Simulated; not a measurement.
A set of 12 reactions (ligand exchange), with CCSD(T)/CBS values in kJ/mol:

```tsv
reaction	ΔE
`F[Si](Cl)(Cl)S[SiH2]Cl` + NH₃ → `N[Si](F)(Cl)Cl` + `S[SiH2]Cl`	-8.0
`[NH2][Al]([NH2])[Br]` + CH₃OH → `C[O][Al]([NH2])[NH2]` + HBr	42.5
`C[O][AlH][S][SiH3]` + `OC[SiH2]Cl` → `[SiH3]OC[SiH2]Cl` + `C[O][AlH][SH]`	-26.0
`BC([SiH3])=S` + `SC1CO1` → `[SiH3]SC1CO1` + `BC=S`	-44.5
`[F][Al]([Cl])[Br]` + H₂Se → `[F][Al]([Cl])[SeH]` + HBr	35.1
`[SH][Ga]([Cl])[Cl]` + CH₃SH → `C[S][Ga]([Cl])[Cl]` + H₂S	-1.5
`F[Si](Cl)(Cl)S[SiH2]Cl` + `C=CNC` → `C=CN(C)[SiH2]Cl` + `F[Si](S)(Cl)Cl`	-9.3
`F[SiH](Cl)C(F)(F)F` + `C[SiH](S)Cl` → `C[Si@@H](Cl)S[Si@@H](F)Cl` + `FC(F)F`	-112.8
`C#C[SiH2][AlH2]` + `N[SiH2]S` → `N[SiH2][S][AlH2]` + `C#C[SiH3]`	-131.2
`C[O][AlH][S][SiH3]` + `CC=N` → `C/C=N\[SiH3]` + `C[O][AlH][SH]`	32.0
`[GeH3]/[CH]=C\Br` + `[NH2][GeH2][F]` → `[F][GeH2][NH][GeH3]` + `C=CBr`	-16.0
`B[SiH2][CH2][InH2]` + `O[SiH2]F` → `BO[SiH2]F` + `[SiH3][CH2][InH2]`	-152.8
```

Isolated molecules relaxed with PBE0-D4/def2-TZVP; ΔE leaves out vibrations. CBS: MP2 limit from def2 TZ/QZ plus the TZ coupled-cluster correction, frozen cores. This one scheme is used for every species. Double bonds are as drawn, so ΔE can hold a change between cis and trans. Functionals use def2-TZVPP. B3LYP here is the variant with VWN-RPA as its local correlation; programs differ in this. Elements past krypton have def2 core potentials. For Br, Ga, Ge, In, Se outer-core shells are correlated without core-valence functions, which leaves a few kJ/mol of doubt a bond. Scalar relativity is left out up to krypton. One conformer a species, not always the lowest. Close contacts that the SMILES don't draw, and that count in the energies: S···B 2.10 Å in `BC([SiH3])=S`; S···B 2.17 Å in `BC=S`.

Task: Give the mean, mean absolute and largest difference (level minus CCSD(T)/CBS, kJ/mol) for: PBE-D4, PBE0-D4, B3LYP-D4, ωB97X-V, PBE, r2SCAN, B3LYP, HF/def2-TZVPP, SCS-MP2/def2-TZVPP, CCSD/def2-TZVPP, HF/def2-QZVPP, SCS-MP2/def2-QZVPP, MP2/CBS(def2), CCSD/CBS(def2). (An estimate is asked.)

Result: The calculation gave: 
| level | mean | mean absolute | largest |
| --- | --- | --- | --- |
| PBE-D4 | 5.4 | 6.3 | 14.1 |
| PBE0-D4 | 3.8 | 5.0 | 11.6 |
| B3LYP-D4 | -1.2 | 3.3 | -9.6 |
| ωB97X-V | 0.3 | 2.6 | 5.8 |
| PBE | 5.0 | 6.1 | 16.4 |
| r2SCAN | 1.2 | 2.5 | 7.0 |
| B3LYP | -2.1 | 7.3 | -15.5 |
| HF/def2-TZVPP | -7.1 | 11.3 | -28.7 |
| SCS-MP2/def2-TZVPP | -3.8 | 4.4 | -13.0 |
| CCSD/def2-TZVPP | -2.4 | 4.2 | -10.1 |
| HF/def2-QZVPP | -7.7 | 11.8 | -29.5 |
| SCS-MP2/def2-QZVPP | -3.1 | 3.6 | -11.1 |
| MP2/CBS(def2) | -1.1 | 3.8 | -10.9 |
| CCSD/CBS(def2) | -0.8 | 1.7 | -5.6 |

The largest T1 diagnostic in the set is 0.021, for `BC=S` (customary mark 0.02).

CCSD(T)/CBS is a level of theory with its own doubt, and the functionals carry their triple-zeta basis error, so these figures describe this set and don't rank the functionals.

Wall-clock times of runs on species here (2 to 14 atoms): PBE-D4/def2-TZVPP single point (44 runs), 0.2 to 9 s each on 2 to 4 threads, plus one NVIDIA H100 GPU for 2 of the runs; B3LYP-D4/def2-TZVPP single point (44 runs), 0.25 to 14 s each on 2 to 4 threads, plus one NVIDIA H100 GPU for 2 of the runs; wB97X-V/def2-TZVPP single point (44 runs), 0.45 to 22 s each on 2 to 4 threads, plus one NVIDIA H100 GPU for 2 of the runs; MP2/def2-QZVPP single point (34 runs), 4 to 40 s each on 2 to 4 threads, plus one NVIDIA H100 GPU for 4 of the runs; PBE0-D4/def2-TZVP relaxation (44 runs), 0.6 s to 3.4 min each on 2 to 4 threads, plus one NVIDIA H100 GPU for 4 of the runs; PBE0-D4/def2-TZVP vibrational analysis (36 runs), 2.9 s to 4.1 min each on 2 to 4 threads, plus one NVIDIA H100 GPU for 2 of the runs. They ran on various AMD EPYC, Arm Neoverse and Intel Xeon processors (where recorded). Some hosts and some GPUs were shared, and the program was a development build.
